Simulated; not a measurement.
Reactions of `N[SiH2]B[CH2][AlH2]`.

Gas-phase electronic energies from the program, PBE0-D4/def2-TZVP geometries. CBS: MP2 limit from def2 TZ/QZ plus the TZ coupled-cluster correction, frozen cores. This one scheme is used for every species. Functionals use def2-TZVPP. Elements past krypton have def2 core potentials. For Ge, Sn outer-core shells are correlated without core-valence functions, which leaves a few kJ/mol of doubt a bond. Scalar relativity is left out up to krypton. Each species was taken in one conformer, which may not be the lowest. Close contacts that the SMILES don't draw, and that count in the energies: H···Al 1.86 Å in `N[SiH2]B[CH2][AlH2]`.

```
                                                                           reaction  CCSD(T)/CBS(def2) (kcal/mol)
                          `N[SiH2]B[CH2][AlH2]` + PH₃ → `N[SiH2]P` + `B[CH2][AlH2]`                          -1.0
      `N[SiH2]B[CH2][AlH2]` + `[CH3][SnH3]` → `[CH3][SnH2][CH2][AlH2]` + `B[SiH2]N`                          17.7
      `N[SiH2]B[CH2][AlH2]` + `N[SiH](N)Cl` → `N[SiH2]N[SiH](N)Cl` + `B[CH2][AlH2]`                         -15.2
                            `N[SiH2]B[CH2][AlH2]` + H₂ → `B[CH2][AlH2]` + `N[SiH3]`                          -1.0
                          `N[SiH2]B[CH2][AlH2]` + H–F → `N[SiH2]BF` + `[CH3][AlH2]`                             ?
`N[SiH2]B[CH2][AlH2]` + `[CH3][GeH2][CH3]` → `CB[SiH2]N` + `[CH3][GeH2][CH2][AlH2]`                             ?
          `N[SiH2]B[CH2][AlH2]` + `N=C[SiH3]` → `[AlH2]/[N]=C\[SiH3]` + `CB[SiH2]N`                             ?
                    `N[SiH2]B[CH2][AlH2]` + `C=CS` → `C=CS[SiH2]N` + `B[CH2][AlH2]`                         -13.7
                          `N[SiH2]B[CH2][AlH2]` + CH₄ → `CB[SiH2]N` + `[CH3][AlH2]`                          19.2
                                   `N[SiH2]B[CH2][AlH2]` → `[BH2][AlH][N](C)[SiH3]`                          15.7
```

Problem. Fill in the missing values. (Estimate.)

Solution. Computed: `N[SiH2]B[CH2][AlH2]` + H–F → `N[SiH2]BF` + `[CH3][AlH2]`: -12.3 kcal/mol; `N[SiH2]B[CH2][AlH2]` + `[CH3][GeH2][CH3]` → `CB[SiH2]N` + `[CH3][GeH2][CH2][AlH2]`: +15.1 kcal/mol; `N[SiH2]B[CH2][AlH2]` + `N=C[SiH3]` → `[AlH2]/[N]=C\[SiH3]` + `CB[SiH2]N`: -2.3 kcal/mol.

Largest T1 diagnostic: 0.015, for `[AlH2]/[N]=C\[SiH3]`.

Wall-clock times of runs on species here (2 to 14 atoms): PBE0-D4/def2-TZVPP single point (23 runs), 0.05 to 5.5 s each on 2 to 4 threads, plus one NVIDIA H100 GPU for one of the runs; CCSD(T)/def2-TZVPP single point (23 runs), 0.1 s to 15 min each on 2 to 4 threads, plus one NVIDIA H100 GPU for 2 of the runs; PBE0-D4/def2-TZVP relaxation (23 runs), 0.15 s to 3.3 min each on 2 to 4 threads, plus one NVIDIA H100 GPU for one of the runs; PBE0-D4/def2-TZVP vibrational analysis (17 runs), 0.15 s to 4.2 min each on 2 to 4 threads. They ran on various AMD EPYC, Arm Neoverse and Intel Xeon processors (where recorded). Some hosts and some GPUs were shared with other jobs. The program was a development build.
